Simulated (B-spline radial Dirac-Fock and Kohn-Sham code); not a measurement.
Level of theory: Dirac-Fock ΔSCF + Breit + QED; a radial atomic solver. Free neutral atoms.

Q: Order these X-ray lines by photon energy, lowest first.
A. Fr Lβ1
B. Dy Lβ3
C. Gd Lβ1
D. Th Lβ1
E. Ac Lγ5
F. Po Lγ5

A: C (6713.3 eV), B (7374.4 eV), A (14768.7 eV), F (15242.8 eV), D (16199.6 eV), E (17805.9 eV).

Values without a named source are computed, but for edge energies of neutral atoms, which are taken from tables.
